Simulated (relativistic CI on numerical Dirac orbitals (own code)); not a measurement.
# The 6d ions of charge 2+

Calculated at this level of theory: Dirac-Coulomb-Breit CI, KLI orbitals optimised for each configuration, a model potential for QED, valence Slater integrals scaled by 0.75 (own radial code, finite nucleus).

Each species is treated in one configuration, given outside its closed core, with all valence electrons in the open shell. Radial values are for the open shell of highest l, unscaled and averaged over j; ζ includes the Breit term. Labels give the leading LS character, summed over repeated terms.

| Ion | Configuration | Its lowest level | LS weight (%) | ζ (cm⁻¹) | g_J | g√(J(J+1)) | F² (cm⁻¹) | F⁴ (cm⁻¹) |
| --- | --- | --- | --- | --- | --- | --- | --- | --- |
| Lr2+ | 6d | ²D3/2 | 100 | 1640 | 0.799 | 1.55 |  |  |
| Rf2+ | 6d² | ³F2 | 90 | 2312 | 0.704 | 1.72 | 44640 | 29430 |
| Db2+ | 6d³ | ⁴F3/2 | 81 | 3025 | 0.494 | 0.96 | 47280 | 31260 |
| Sg2+ | 6d⁴ | ? | ? | ? | ? | ? | ? | ? |
| Bh2+ | 6d⁵ | ⁶S5/2 | 66 | 4578 | 1.822 | 5.39 | 52290 | 34750 |
| Hs2+ | 6d⁶ | ⁵D4 | 62 | 5422 | 1.377 | 6.16 | 54650 | 36400 |
| Mt2+ | 6d⁷ | ⁴F9/2 | 73 | 6312 | 1.267 | 6.30 | 56940 | 37990 |
| Ds2+ | 6d⁸ | ³F4 | 92 | 7252 | 1.230 | 5.50 | 59150 | 39540 |
| Rg2+ | 6d⁹ | ²D5/2 | 100 | 8241 | 1.200 | 3.55 |  |  |

Task: Fill in the row of Sg2+.

Result: Its lowest level ⁵D0; LS weight (%) 54; ζ (cm⁻¹) 3780; g√(J(J+1)) 0.00; F² (cm⁻¹) 49830; F⁴ (cm⁻¹) 33040.

NIST ASD lists another ground level for Lr2+ (2S1/2), Rf2+ (1S0), Db2+ (3/2), Bh2+ (1/2), Hs2+ (3).

At low charge ζ of a weakly bound d or f electron comes out too small.

Time and hardware: 9 timed runs behind this took 0.27 to 0.41 s of wall time each (median 0.38 s), on one thread (processor not recorded).
